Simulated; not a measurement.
Relaxation path of FH5O2Si2 (intended: SMILES O[SiH2][Si@H](O)F) (positions of Si2 and F5 exchanged). Level of theory: PBE0/def2-TZVP, restricted as run.

SMILES: O[SiH2][Si@H](O)F
```xyz
10

O     -2.0457     0.5246     1.0012
Si     1.1860    -1.2692     1.5014
Si     1.0642    -0.0767     0.3153
O      2.0471    -0.4978    -1.0272
F     -1.0635     0.1049    -0.3420
H     -1.7407     1.4303     1.2607
H     -1.1696     1.1457    -1.3755
H     -1.5124    -1.1817    -0.8942
H      1.5134     1.2101     0.8668
H      1.7212    -1.3903    -1.3065
```
Charge 0, spin multiplicity 1.

Energy above the end point at the optimiser's evaluations (trial steps that it rejected included):

| evaluation | kcal/mol |
|---|---|
| 1 | 396.29 |
| 3 | 224.72 |
| 5 | 178.80 |
| 8 | 117.82 |
| 10 | 67.05 |
| 12 | 33.39 |
| 14 | 25.19 |
| 16 | 16.27 |
| 19 | 8.35 |
| 21 | 5.33 |
| 23 | 5.81 |
| 25 | 4.50 |
| 28 | 1.10 |
| 30 | 0.48 |
| 32 | 0.08 |
| 34 | 0.01 |
| 36 | 0.00 |
| 39 | 0.00 |
| 41 | 0.00 |
| 43 | 0.00 |

Distances along the way (Å):

| evaluation | F5–H8 | Si2–H7 | Si2–H8 | Si3–F5 |
|---|---|---|---|---|
| 1 | 1.47 | 4.43 | 3.61 | 2.23 |
| 9 | 1.27 | 4.29 | 2.95 | 2.85 |
| 17 | 1.89 | 4.06 | 2.51 | 3.45 |
| 26 | 1.76 | 3.20 | 2.59 | 3.32 |
| 34 | 1.73 | 2.48 | 2.50 | 3.32 |
| 43 | 1.73 | 2.49 | 2.50 | 3.33 |

Outcome: it ends as a complex of H4O2Si2 + FH (closest contact F5···H8 1.7 Å); minimum of the loosely bound pieces (C1). Distances between the pieces and their soft modes are only loosely converged. Another start of this set ends 111.2 kcal/mol lower at this level (the intended structure, SMILES O[SiH2][Si@H](O)F; C1).
